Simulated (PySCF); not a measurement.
Coordinates in bohr (charge 0 multiplicity 1):
```
Lr    0.0000    0.0000   -0.0800
S     0.0000    0.0000   -4.5003
Cl    0.0000    0.0000    4.7141
```

These are results of PBE0/[Lr Stuttgart RSC 1997 with ECP60, S def2-SVP, Cl def2-SVP], scalar-relativistic core potentials, density fitting, no spin–orbit coupling, PySCF, not measurements.

This geometry of LrSCl is a stationary point at this level.

(1) What is the point group?

(2) Is it a minimum?

(3) List the harmonic modes with their infrared intensities.

(4) Give the atomic charges and bond orders.

Results:

(1) C∞v.

(2) No: it has 2 imaginary modes (one degenerate set), at 77i cm⁻¹ (π).

(3) 
```
symmetry  ω (cm⁻¹)  IR (km/mol, summed over degenerate members)     type
       π       77i                                            –     bend
      σ+       296                                         66.1  stretch
      σ+       424                                         43.1  stretch
```

(4) 
```csv
atom,Mulliken,Löwdin,polar tensor,Mayer order to Lr1
Lr1,0.66,-0.30,1.73,–
S2,-0.34,0.16,-0.90,2.43
Cl3,-0.32,0.14,-0.83,1.16
```

Only a few start shapes were tried, so a lower isomer may exist. At this level a singlet minimum of Cs symmetry lies 57 kJ/mol below this structure. Spin–orbit coupling, left out here, can matter for elements this heavy.

Time and hardware: of two timed runs behind this (inputs of 3 atoms), the shorter took 31 s of wall time and the longer 58 s, on 4 threads (processor not recorded).
